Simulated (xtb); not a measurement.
xtb input:

```bash
xtb mol.xyz --gfn 1 --sp --chrg -1 --uhf 1
```
mol.xyz:
```
3

Ca    -0.40944060     0.54249696    -0.28492166
Cl     1.85219330     0.08664783    -1.37536649
Cl    -1.37049847    -0.72487955     1.71056845
```

**Question.** Predict the final energy.

**Answer.** -9.46455 Eh (GFN1-xTB).
